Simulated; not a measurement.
The numbers below are computed, except where a source is named.
Species: Lv I. Configuration: [Rn] 5f14 6d10 7s2 7p4 (a chosen configuration; the ground configuration is not known). Code: a radial shooting solver on a logarithmic mesh with Libxc functionals. Model: Dirac Kohn-Sham, B86b exchange with PBE correlation, spin-unpolarised, spherical densities, finite nucleus; open shells are shared between the two j in proportion to 2j + 1; Fermi nuclear charge, rms radius 6.12 fm (estimated from 0.836 A^(1/3) + 0.57 fm).

X-ray form factor f0, the Fourier transform of the density (f0(0) = 116):

| sin(theta)/lambda (1/angstrom) | f0 (electrons) |
|---|---|
| 0.05 | 114.289 |
| 0.1 | 110.037 |
| 0.15 | 104.714 |
| 0.2 | 99.184 |
| 0.25 | 93.794 |
| 0.3 | 88.686 |
| 0.4 | 79.518 |
| 0.5 | 71.733 |
| 0.6 | 65.124 |
| 0.8 | 54.586 |
| 1 | 46.706 |
| 1.25 | 39.520 |
| 1.5 | 34.268 |
| 2 | 26.498 |

The calculation behind this took 0.33 s of wall time on one thread (processor not recorded).
